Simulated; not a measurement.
Compare A (`O[SiH]1C[CH2][AlH]1`) with its isomer B (`[SiH3][Al]1[CH2]C[O]1`).

Calculated with an electronic-structure code (gas phase, PBE0-D4/def2-TZVP geometries, no zero-point term in ΔE). CCSD(T)/CBS adds triple-zeta CCSD(T) − MP2 to the extrapolated MP2 energy (def2 sets, frozen cores). Functionals use def2-TZVPP. B3LYP here is the variant with VWN-RPA as its local correlation; programs differ in this. Each species was taken in one conformer, which may not be the lowest.

A:

```xyz
12

O    -1.702    1.545   -0.611
Si   -1.118   -0.011   -0.651
C     0.788   -0.128   -0.657
C     1.196   -0.121    0.842
Al   -0.511   -0.819    1.568
H    -1.775    2.002   -1.451
H    -1.727   -0.715   -1.824
H     1.312    0.621   -1.261
H     1.020   -1.106   -1.103
H     2.151   -0.610    1.048
H     1.296    0.915    1.193
H    -0.930   -1.574    2.907
```

B:

Z-matrix (Å, degrees):
```
C
O 1 1.445
Al 1 2.290 2 48.7
C 1 1.544 2 106.1 3 0.0
H 1 1.095 2 109.0 3 -121.0
H 1 1.095 2 109.0 3 121.1
Si 3 2.451 1 169.7 2 0.0
H 4 1.091 1 114.1 2 -117.2
H 4 1.091 1 114.1 2 117.0
H 7 1.491 3 110.4 1 120.3
H 7 1.490 3 110.4 1 -121.1
H 7 1.488 3 112.0 1 -0.4
```

Task: Which isomer does CCSD(T)/CBS put lower? Give the gap. (Best estimate.)

Result: The calculation gave: A, by 1.3 kcal/mol.

Task: Give E(B) − E(A) in kcal/mol with CCSD(T)/def2-TZVPP, PBE0-D4, MP2/def2-TZVPP, ωB97M-V, B3LYP-D4, B2PLYP, r2SCAN-D4. (Best estimate.)

Result: The calculation gave: CCSD(T)/def2-TZVPP -0.2, PBE0-D4 0.8, MP2/def2-TZVPP 1.7, ωB97M-V 1.4, B3LYP-D4 -0.4, B2PLYP -0.8, r2SCAN-D4 -0.9. The order is the other way round with CCSD(T)/def2-TZVPP, B3LYP-D4, B2PLYP, r2SCAN-D4.

Largest T1 diagnostic: 0.014.

The D4 term adds +1.5 kcal/mol with B3LYP and +0.8 kcal/mol with PBE0; it sums over pairs of atoms, weighted by their polarisabilities, and B3LYP, whose exchange is more repulsive, gets the larger term. From PBE to PBE0 (25 % exact exchange), in def2-TZVPP and without D4, E(B) − E(A) moves by +1.5 kcal/mol.

Wall-clock times of runs on species here (12 atoms): PBE0-D4/def2-TZVPP single point (2 runs), 3.8 to 5.5 s each; r2SCAN-D4/def2-TZVPP single point (2 runs), 6 to 6.5 s each; B97M-V/def2-TZVPP single point, 12 s; wB97M-V/def2-TZVPP single point (2 runs), 14 to 17 s each; CCSD(T)/def2-TZVPP single point (2 runs), 3.1 min each; PBE0-D4/def2-TZVP vibrational analysis, 3.5 min. They ran on 4 threads of Arm Neoverse V1 (where recorded). Some hosts were shared, so the times are rough. The program was a development build.
